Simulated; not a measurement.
Results of a calculation; reference values are marked as such.
All-electron atom: the mendelevium ion Md+ in [Xe] 4f14 5d10 5f14 6s1 6p6 7s1 (not the ground configuration).

Code: a radial shooting solver on a logarithmic mesh with Libxc functionals. Model: scalar-relativistic Kohn-Sham, PBE, spin-polarised, spherical densities, finite nucleus; open shells are filled with parallel spins first (spin-orbit coupling, left out, can overturn this in heavy ions); Fermi nuclear charge, rms radius 5.89 fm (estimated from 0.836 A^(1/3) + 0.57 fm).

Energy parts (Ry):
part                        energy
total                  -71212.2131
kinetic                 87491.6382
electron-nucleus      -183707.3699
Hartree                 26125.1743
exchange-correlation    -1121.6558

Orbitals (lengths in bohr, moments of r in powers of bohr; r(max) is where P^2 peaks; r(90%) holds 90 % of the orbital's charge):
| orbital | occ. | eigenvalue (Ry) | r(90%) | <r^4> | <r^2> | r(max) |
|---|---|---|---|---|---|---|
| 1s up | 1 | -10746.71 | 0.0221 | 1.171e-07 | 0.0001988 | 0.006776 |
| 1s down | 1 | -10746.71 | 0.0221 | 1.171e-07 | 0.0001988 | 0.006776 |
| 2s up | 1 | -2085.568 | 0.0777 | 0.00001524 | 0.002931 | 0.04154 |
| 2s down | 1 | -2085.563 | 0.0777 | 0.00001524 | 0.002931 | 0.04154 |
| 2p up | 3 | -1668.653 | 0.0779 | 0.00001546 | 0.002774 | 0.03660 |
| 2p down | 3 | -1668.649 | 0.0779 | 0.00001546 | 0.002774 | 0.03660 |
| 3s up | 1 | -541.9537 | 0.189 | 0.0005362 | 0.01883 | 0.1184 |
| 3s down | 1 | -541.9499 | 0.189 | 0.0005362 | 0.01883 | 0.1184 |
| 3p up | 3 | -428.6185 | 0.202 | 0.0006937 | 0.02105 | 0.1237 |
| 3p down | 3 | -428.6148 | 0.202 | 0.0006936 | 0.02105 | 0.1237 |
| 3d up | 5 | -344.1039 | 0.190 | 0.0005439 | 0.01770 | 0.1016 |
| 3d down | 5 | -344.1002 | 0.190 | 0.0005439 | 0.01770 | 0.1016 |
| 4s up | 1 | -145.4244 | 0.393 | 0.01034 | 0.08520 | 0.2627 |
| 4s down | 1 | -145.4182 | 0.393 | 0.01034 | 0.08519 | 0.2627 |
| 4p up | 3 | -108.5510 | 0.433 | 0.01517 | 0.1023 | 0.2855 |
| 4p down | 3 | -108.5440 | 0.433 | 0.01517 | 0.1023 | 0.2855 |
| 4d up | 5 | -76.34122 | 0.457 | 0.01859 | 0.1105 | 0.2879 |
| 4d down | 5 | -76.33348 | 0.457 | 0.01859 | 0.1105 | 0.2879 |
| 4f up | 7 | -43.97235 | 0.459 | 0.01866 | 0.1041 | 0.2458 |
| 4f down | 7 | -43.96501 | 0.459 | 0.01866 | 0.1040 | 0.2458 |
| 5s up | 1 | -33.76507 | 0.783 | 0.1669 | 0.3459 | 0.5332 |
| 5s down | 1 | -33.75428 | 0.783 | 0.1668 | 0.3459 | 0.5333 |
| 5p up | 3 | -21.91712 | 0.898 | 0.2869 | 0.4492 | 0.5984 |
| 5p down | 3 | -21.90524 | 0.898 | 0.2862 | 0.4488 | 0.5984 |
| 5d up | 5 | -10.86114 | 1.06 | 0.5544 | 0.6069 | 0.6666 |
| 5d down | 5 | -10.84032 | 1.06 | 0.5515 | 0.6054 | 0.6663 |
| 6s up | 1 | -5.07258 | 1.75 | 4.174 | 1.696 | 1.120 |
| 6s down | 0 | -5.01106 | 1.76 | 4.185 | 1.698 | 1.120 |
| 6p up | 3 | -2.40387 | 2.31 | 12.40 | 2.836 | 1.375 |
| 6p down | 3 | -2.34784 | 2.31 | 12.41 | 2.839 | 1.378 |
| 5f up | 7 | -0.90129 | 1.78 | 5.520 | 1.505 | 0.8081 |
| 5f down | 7 | -0.85865 | 1.77 | 5.367 | 1.491 | 0.8058 |
| 7s up | 1 | -0.73919 | 4.99 | 264.4 | 13.22 | 2.970 |
| 7s down | 0 | -0.67606 | 4.92 | 253.9 | 12.97 | 2.968 |
| 6d up | 0 | -0.48143 | 4.79 | 224.2 | 10.83 | 2.214 |
| 6d down | 0 | -0.42285 | 4.67 | 208.0 | 10.42 | 2.187 |
| 7p up | 0 | -0.39921 | 7.07 | 1056 | 26.49 | 4.204 |

The highest occupied level is 7s up at -10.057 eV. The configuration is held as typed, so some empty levels lie below it. The electron density at the nucleus is 1.496e+07 e/bohr^3 (large components only). Summed over all electrons, <r^2> = 66.06 bohr^2, which gives a Langevin (diamagnetic) susceptibility term of -52.3 x 10^-6 cm^3/mol. The spin density at the nucleus is 4054 e/bohr^3 (1s 12, 2s 4, 3s 2, 4s -0, 5s 4, 6s 3672, 7s 361).

Time and hardware: the calculation behind this needed 0.49 s of wall time on one thread of Arm Neoverse N1. The host was shared with other jobs.
